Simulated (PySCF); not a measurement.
C₃H₇BF₂O, SMILES CO[C@H](C)B(F)F.

Coordinates come from a B3LYP-D3(BJ)/def2-SVP optimisation. The structure was generated by enumeration; whether it is a known compound was not checked. The values are those of a single conformer.

Vertical ionisation energy (IE) and electron affinity (EA) in eV. Rows of orbital energies are one-electron estimates. Where ΔSCF, EOM or ADC give a negative EA the extra electron is unbound and the value depends on the basis.

```
level                                         IE     EA
-----------------------------------------  -----  -----
−ε(HOMO), −ε(LUMO), HF/def2-TZVP (PySCF)   11.68  -3.19
−ε(HOMO), −ε(LUMO), PBE/def2-TZVP (PySCF)   6.07   0.92
```
